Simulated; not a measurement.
Al IV, configuration [He] 2s2 2p4 3d2 (not the ground configuration).

All-electron calculation, scalar-relativistic Kohn-Sham, AM05, spin-polarised, spherical densities, finite nucleus; open shells are filled with parallel spins first; Fermi nuclear charge, rms radius 3.061 fm. Program: a radial shooting solver on a logarithmic mesh with Libxc functionals.

Energy parts (eV):
| part | energy |
|---|---|
| total | -6325.492 |
| kinetic | 6335.563 |
| electron-nucleus | -14495.577 |
| Hartree | 2251.448 |
| exchange-correlation | -416.926 |

Orbitals (lengths in bohr, moments of r in powers of bohr; <r^-3> diverges for s and p1/2; r(max) is where P^2 peaks):
orbital  occ.  eigenvalue (eV)     <r>    <r^2>   <r^-3>   r(max)
1s up       1        -1603.691  0.1204  0.01954        -  0.07857
1s down     1        -1600.238  0.1202  0.01944        -  0.07850
2s up       1        -184.3222  0.5870   0.4088        -   0.4799
2s down     1        -177.3289  0.5917   0.4155        -   0.4827
2p up       3        -148.7962  0.5396   0.3616    43.14   0.4027
2p down     1        -140.8945  0.5472   0.3723    42.11   0.4075
3s up       0         -45.0152   1.778    3.600        -    1.592
3p up       0         -36.7295   1.896    4.134    5.416    1.682
3d up       2         -25.3669   2.063    4.979   0.4324    1.740
4f up       0         -10.2053   4.358    21.46  0.02949    3.745

The highest occupied level is 3d up at -25.367 eV. The configuration is held as typed, so some empty levels lie below it. The electron density at the nucleus is 1503 e/bohr^3 (large components only). The spin density at the nucleus is -0.823 e/bohr^3 (1s -2.253, 2s 1.429). The density falls to 0.001 e/bohr^3 at r = 3.63 bohr. Summed over all electrons, <r^2> = 12.28 bohr^2, which gives a Langevin (diamagnetic) susceptibility term of -9.72 x 10^-6 cm^3/mol.

The calculation behind this took 0.09 s (wall time) on one thread (processor not recorded).
